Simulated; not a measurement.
Reactions of `C[O][GeH]([F])[S]C`.

Computed with an electronic-structure code on PBE0-D4/def2-TZVP structures; ΔE is electronic, products minus reactants. CCSD(T)/CBS adds triple-zeta CCSD(T) − MP2 to the extrapolated MP2 energy (def2 sets, frozen cores). This one scheme is used for every species. Functionals use def2-TZVPP. B3LYP here is the variant with VWN-RPA as its local correlation; programs differ in this. For Ge, Se outer-core shells are correlated without core-valence functions, which leaves a few kJ/mol of doubt a bond. Scalar relativity is left out up to krypton. Each species was taken in one conformer, which may not be the lowest.

```json
{"reaction": "`C[O][GeH]([F])[S]C` + `F[SiH2][GeH3]` → `C[O][GeH]([F])[F]` + `CS[SiH2][GeH3]`", "PBE-D4 (kJ/mol)": "38", "MP2/CBS(def2) (kJ/mol)": "42", "B3LYP-D4 (kJ/mol)": "44", "B2PLYP (kJ/mol)": "43", "CCSD(T)/CBS(def2) (kJ/mol)": "43"}
{"reaction": "`C[O][GeH]([F])[S]C` + `NCS` → `C[S][GeH]([NH2])[F]` + `COCS`", "PBE-D4 (kJ/mol)": "5", "MP2/CBS(def2) (kJ/mol)": "10", "B3LYP-D4 (kJ/mol)": "8", "B2PLYP (kJ/mol)": "9", "CCSD(T)/CBS(def2) (kJ/mol)": "10"}
{"reaction": "`C[O][GeH]([F])[S]C` + `[AlH2][SeH]` → `C[O][GeH]([F])[SeH]` + `C[S][AlH2]`", "PBE-D4 (kJ/mol)": "2", "MP2/CBS(def2) (kJ/mol)": "7", "B3LYP-D4 (kJ/mol)": "3", "B2PLYP (kJ/mol)": "4", "CCSD(T)/CBS(def2) (kJ/mol)": "7"}
{"reaction": "`C[O][GeH]([F])[S]C` + `O[SiH3]` → `C[O][GeH]([OH])[F]` + `CS[SiH3]`", "PBE-D4 (kJ/mol)": "33", "MP2/CBS(def2) (kJ/mol)": "37", "B3LYP-D4 (kJ/mol)": "39", "B2PLYP (kJ/mol)": "36", "CCSD(T)/CBS(def2) (kJ/mol)": "36"}
{"reaction": "`C[O][GeH]([F])[S]C` + `F[CH2][AlH][F]` → `C[S][GeH]([F])[F]` + `C[O][AlH][CH2]F`", "PBE-D4 (kJ/mol)": "22", "MP2/CBS(def2) (kJ/mol)": "31", "B3LYP-D4 (kJ/mol)": "22", "B2PLYP (kJ/mol)": "22", "CCSD(T)/CBS(def2) (kJ/mol)": "29"}
{"reaction": "`C[O][GeH]([F])[S]C` + `OC(S)S` → `CSC(O)S` + `C[O][GeH]([F])[SH]`", "PBE-D4 (kJ/mol)": "-7", "MP2/CBS(def2) (kJ/mol)": "-9", "B3LYP-D4 (kJ/mol)": "-7", "B2PLYP (kJ/mol)": "-7", "CCSD(T)/CBS(def2) (kJ/mol)": "-7"}
{"reaction": "`C[O][GeH]([F])[S]C` + `[CH3][AlH][Cl]` → `[CH3][Al]([CH3])[Cl]` + `C[O][GeH]([F])[SH]`", "PBE-D4 (kJ/mol)": "-59", "MP2/CBS(def2) (kJ/mol)": "-60", "B3LYP-D4 (kJ/mol)": "-58", "B2PLYP (kJ/mol)": "-61", "CCSD(T)/CBS(def2) (kJ/mol)": "-59"}
```

Largest T1 diagnostic: 0.012, for `C[O][GeH]([F])[F]`.

Wall times of runs on species here (5 to 13 atoms): PBE-D4/def2-TZVPP single point (21 runs), 1.1 to 5 s each on 2 to 4 threads, plus one NVIDIA H100 GPU for one of the runs; B3LYP-D4/def2-TZVPP single point (21 runs), 1.2 to 11 s each on 2 to 4 threads, plus one NVIDIA H100 GPU for one of the runs; CCSD(T)/def2-TZVPP single point (21 runs), 3.2 s to 5.6 min each on 2 to 4 threads, plus one NVIDIA H100 GPU for 7 of the runs; PBE0-D4/def2-TZVP vibrational analysis (13 runs), 22 s to 3.4 min each on 2 to 4 threads. They ran on various AMD EPYC, Arm Neoverse and Intel Xeon processors (where recorded). Some hosts and some GPUs were shared with other jobs. The program was a development build.
